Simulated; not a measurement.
Bk, configuration [Rn] 5f9 7s2. Method: Dirac Kohn-Sham, PBE, spin-unpolarised, spherical densities, finite nucleus; open shells fill j = l - 1/2 first; Fermi nuclear charge, rms radius 5.82 fm (estimated from 0.836 A^(1/3) + 0.57 fm); computed with a radial shooting solver on a logarithmic mesh with Libxc functionals.

Normalised radial functions P(r) = r R(r) (large component), r in bohr:

```
   r/bohr * 6p3/2, o 5f5/2 (the largest magnitude, 0.969, reaches the edge; | marks zero, & curves that meet)
0.0007114                             &
0.0008349                             &
0.0009876                             &
 0.001159                             &
  0.00136                             &
 0.001596                             &
 0.001873                             &
 0.002198                             &
 0.002579                             &
 0.003027                             &
 0.003581                             &
 0.004202                             &
 0.004931                             o*
 0.005787                             o*
 0.006791                             o*
 0.007969                             o*
 0.009352                             o *
  0.01097                             o *
  0.01298                             o  *
  0.01523                             o  *
  0.01788                             o   *
  0.02098                             o   *
  0.02462                             o   *
  0.02889                             o    *
   0.0339                             o   *
  0.03979                             |o  *
  0.04707                             |o*
  0.05523                             |&
  0.06481                            *| o
  0.07606                         *   |  o
  0.08926                        *    |    o
   0.1047                       *     |      o
   0.1229                        *    |        o
   0.1442                          *  |          o
   0.1706                             |*           o
   0.2002                             |    *        o
    0.235                             |       *     o
   0.2758                             |       *  o
   0.3236                             |    * o
   0.3798                            *|o
   0.4457                     * o     |
    0.523               o *           |
   0.6186        o        *           |
    0.726    o                 *      |
    0.852  o                          |*
   0.9998  o                          |          *
    1.173     o                       |                  *
    1.377        o                    |                       *
    1.616            o                |                       *
    1.896                o            |                     *
    2.243                    o        |                *
    2.632                      o      |           *
    3.089                        o    |       *
    3.625                          o  |   *
    4.254                           o | *
    4.992                            o|*
    5.858                            o*
    6.874                             &
    8.132                             &
    9.543                             &
     11.2                             &
    13.14                             &
```

6p3/2: eigenvalue -20.895 eV, 4 radial nodes at r = 0.0583, 0.163, 0.371, 0.831 bohr, <r> = 1.77 bohr, 90 % of the charge inside 2.59 bohr. 5f5/2: eigenvalue -4.069 eV, 1 radial node at r = 0.390 bohr, <r> = 1.23 bohr, 90 % of the charge inside 2.01 bohr.

Cost: the run behind this took 0.2 s on one thread (processor not recorded).
